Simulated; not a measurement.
Results of a calculation; reference values are marked as such.
Pa IV, configuration [Rn] 5f2. Code: a radial shooting solver on a logarithmic mesh with Libxc functionals. Model: scalar-relativistic Kohn-Sham, PBE, spin-polarised, spherical densities, finite nucleus; open shells are filled with parallel spins first (spin-orbit coupling, left out, can overturn this in heavy ions); Fermi nuclear charge, rms radius 5.6995 fm.

Normalised radial functions P(r) = r R(r), r in bohr:

```
   r/bohr * 6s down, o 6p down (the largest magnitude, 0.983, reaches the edge; | marks zero, & curves that meet)
0.0006365                             o*
 0.000741                             o*
0.0008558                             o *
0.0009883                             o *
 0.001151                             o *
 0.001329                             o *
 0.001547                             o *
 0.001786                             o *
 0.002063                             o  *
 0.002402                             o  *
 0.002774                             o  *
 0.003204                             o  *
 0.003729                             o  *
 0.004307                             |o *
 0.004974                             |o *
 0.005791                             |o *
 0.006688                             |o *
 0.007785                             |o *
 0.008991                             | o*
  0.01038                             | &
  0.01209                             | &
  0.01396                             |* o
  0.01612                             *  o
  0.01877                            *|   o
  0.02168                           * |   o
  0.02503                         *   |   o
  0.02914                        *    |   o
  0.03366                        *    |   o
  0.03918                        *    |   o
  0.04525                        *    |  o
  0.05226                          *  | o
  0.06084                            *o
  0.07026                           o | *
  0.08115                         o   |   *
  0.09447                        o    |      *
   0.1091                       o     |      *
    0.127                        o    |     *
   0.1467                          o  |   *
   0.1694                            *o
   0.1972                       *     |   o
   0.2278                    *        |      o
    0.263                   *         |        o
   0.3062                      *      |       o
   0.3536                           * |   o
   0.4084                            o|     *
   0.4754                      o      |           *
   0.5491                 o           |              *
   0.6392                o            |            *
   0.7382                   o         |    *
   0.8526                        * o  |
   0.9925             *               |     o
    1.146      *                      |             o
    1.324  *                          |                   o
    1.541   *                         |                       o
     1.78       *                     |                       o
    2.055             *               |                    o
    2.393                   *         |               o
    2.763                       *     |          o
    3.217                          *  |      o
    3.715                            *|   o
    4.291                             * o
    4.995                             *o
    5.769                             &
```

6s down: eigenvalue -67.156 eV, 5 radial nodes at r = 0.0157, 0.0644, 0.165, 0.365, 0.797 bohr, <r> = 1.51 bohr, 90 % of the charge inside 2.13 bohr. 6p down: eigenvalue -43.732 eV, 4 radial nodes at r = 0.0604, 0.172, 0.397, 0.905 bohr, <r> = 1.83 bohr, 90 % of the charge inside 2.62 bohr.

The calculation behind this took 0.4 s of wall time on one thread (processor not recorded).
